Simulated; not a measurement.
CH₆BClOSi, SMILES `CB(Cl)O[SiH3]`. Total charge 0; spin multiplicity 1.

Cartesian coordinates in Å:
```
C 1.012 1.520 -0.990
B -0.041 0.596 -0.311
Cl -1.756 1.111 -0.275
O 0.277 -0.580 0.256
Si -0.639 -1.731 1.035
H 1.022 2.503 -0.508
H 2.016 1.097 -0.951
H 0.743 1.702 -2.035
H 0.310 -2.797 1.429
H -1.279 -1.145 2.236
H -1.665 -2.275 0.113
```

**Question.** List the harmonic frequencies (cm⁻¹, unscaled) at PBE0-D4/def2-TZVP. (An estimate is asked.)

**Answer.** Computed: 64, 98, 105, 120, 269, 398, 451, 552, 719, 724, 765, 884, 939, 946, 957, 962, 1076, 1321, 1401, 1452, 1465, 2246, 2253, 2259, 3051, 3115, 3149.

**Question.** Is this a minimum?

**Answer.** Yes, all 27 modes are real.

**Question.** Give the ideal-gas thermochemistry at 298.15 K and 1 bar (rigid rotor, harmonic oscillator; point group Cs, symmetry number 1).

**Answer.** Zero-point energy 189.9 kJ/mol; H(298) − E = 212.3 kJ/mol; entropy 365.4 J/(mol·K), of which translation 167.3, rotation 115.5, vibration 82.6; G(298) − E = 103.4 kJ/mol. Modes under 100 cm⁻¹ are hindered rotations or soft bends, so the harmonic entropy is rough.

Wall times of runs on this molecule (11 atoms): PBE0-D4/def2-TZVP relaxation, 55 s; PBE0-D4/def2-TZVP vibrational analysis, 2.5 min. They ran on 4 threads (processor not recorded). The program was a development build.
